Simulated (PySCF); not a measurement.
## Orbital picture of KAt

RHF at R = 3.169 Å; K def2-SVP, At def2-SVP with ECP60; scalar-relativistic core potentials (PySCF 2.14). State: ¹Σ⁺ (singlet), closed shell. Only the outer orbitals are listed, counted within each symmetry, core potentials removing the inner ones.

```json
{"orbital": "4π", "occ.": "2", "ε (eV)": "-26.70", "on K (%)": "100", "main shells (%)": "100 K p"}
{"orbital": "4π", "occ.": "2", "ε (eV)": "-26.70", "on K (%)": "100", "main shells (%)": "100 K p"}
{"orbital": "8σ", "occ.": "2", "ε (eV)": "-26.68", "on K (%)": "99", "main shells (%)": "98 K p"}
{"orbital": "9σ", "occ.": "2", "ε (eV)": "-22.57", "on K (%)": "2", "main shells (%)": "98 At s"}
{"orbital": "10σ", "occ.": "2", "ε (eV)": "-7.60", "on K (%)": "6", "main shells (%)": "93 At p"}
{"orbital": "5π", "occ.": "2", "ε (eV)": "-7.23", "on K (%)": "3", "main shells (%)": "97 At p"}
{"orbital": "5π", "occ.": "2", "ε (eV)": "-7.23", "on K (%)": "3", "main shells (%)": "97 At p"}
{"orbital": "11σ", "occ.": "0", "ε (eV)": "-0.34", "on K (%)": "99", "main shells (%)": "80 K s, 19 K p"}
{"orbital": "12σ", "occ.": "0", "ε (eV)": "1.50", "on K (%)": "100", "main shells (%)": "81 K s, 19 K p"}
{"orbital": "6π", "occ.": "0", "ε (eV)": "1.74", "on K (%)": "99", "main shells (%)": "96 K p"}
```

Q: Which are the highest filled and the lowest empty level, where do they sit, and how wide is the gap?

A: Highest filled 5π at -7.23 eV (in %: 97 At p); lowest empty 11σ at -0.34 eV (in %: 80 K s, 19 K p); the gap at RHF is 6.89 eV.

* bond order (Mayer): 0.51
* ⟨S²⟩: 0.000
* charge on K (Mulliken, basis-dependent): 0.73
* charge on K (Löwdin, basis-dependent): 0.44
* dipole moment (positive dipole means K(−)At(+)): -11.78 D
* polarisability along the bond: 64.8 bohr³
* polarisability across the bond: 43.1 bohr³

Spin–orbit coupling is left out, which matters for elements this heavy, above all for dissociation energies.
